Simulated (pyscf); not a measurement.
## F–C(F)(SiH₃)–O–SiH₃, singlet

Gas-phase minimum from PySCF at ωB97X-D3(BJ)/def2-SVP, one conformer. F–C(F)(SiH₃)–O–SiH₃ lies 79.3 kcal/mol over its isomer F–CH₂–SiH₂–O–SiH₂–F (electronic energy, ωB97M-D3(BJ)). 

```xyz
12

F      1.6461     0.7729    -0.1975
C      0.3193     0.4406    -0.2359
F     -0.0879     0.7495    -1.5145
Si     0.0816    -1.4353     0.1171
O     -0.3695     1.2029     0.6477
Si    -0.7218     2.8539     0.4149
H      0.8679    -2.2056    -0.8822
H     -1.3680    -1.7412    -0.0048
H      0.5691    -1.7068     1.4944
H     -1.9334     2.9955    -0.4333
H      0.4354     3.5461    -0.2081
H     -0.9857     3.3738     1.7784
```
Charge 0, spin multiplicity 1.

Bond lengths (Å): F1–C2 1.368, C2–F3 1.377, C2–Si4 1.924, C2–O5 1.355, Si4–H7 1.487, Si4–H8 1.486, Si4–H9 1.486, O5–Si6 1.704, Si6–H10 1.486, Si6–H11 1.485, Si6–H12 1.483. Bond angles (°): F1–C2–F3 105.0, F1–C2–Si4 110.6, F1–C2–O5 109.8, F3–C2–Si4 110.6, F3–C2–O5 109.2, Si4–C2–O5 111.5, C2–Si4–H7 108.5, C2–Si4–H8 107.8, C2–Si4–H9 107.9, H7–Si4–H8 110.7, H7–Si4–H9 110.8, H8–Si4–H9 111.0, C2–O5–Si6 124.1, O5–Si6–H10 109.8 (the first ones only).

Properties at ωB97X-D3(BJ)/def2-SVP:

- Harmonic wavenumbers, unscaled = 61, 111, 124, 155, 208, 216, 401, 501, 519, 629, 657, 684, 726, 773, 865, 922, 956, 957, 961, 973, 980, 1095, 1180, 1314, 2286, 2291, 2294, 2296, 2297, 2309 cm⁻¹
- Zero-point energy = 42.5 kcal/mol
- Rotational symmetry number = 1
- Entropy of this conformer at 298 K and 1 atm, rigid rotor and harmonic oscillator, modes under 100 cm⁻¹ raised to 100 = 376.0 J/(mol K)
- Dipole moment = 1.02 D

Single-point totals, which compare only within one level:

| level | total energy (hartree) |
|---|---|
| ωB97X-D3(BJ)/def2-TZVP | -895.88803 |
| PBE/def2-TZVP | -895.16235 |
| r²SCAN/def2-TZVP | -895.59592 |
| B3LYP-D3(BJ)/def2-TZVP | -895.85426 |
| PBE0-D3(BJ)/def2-TZVP | -895.23224 |
| M06-2X/def2-TZVP | -895.63181 |
| ωB97M-D3(BJ)/def2-TZVP | -895.93387 |

Soft torsions are taken as harmonic, which can shift the entropy by several J/(mol K).
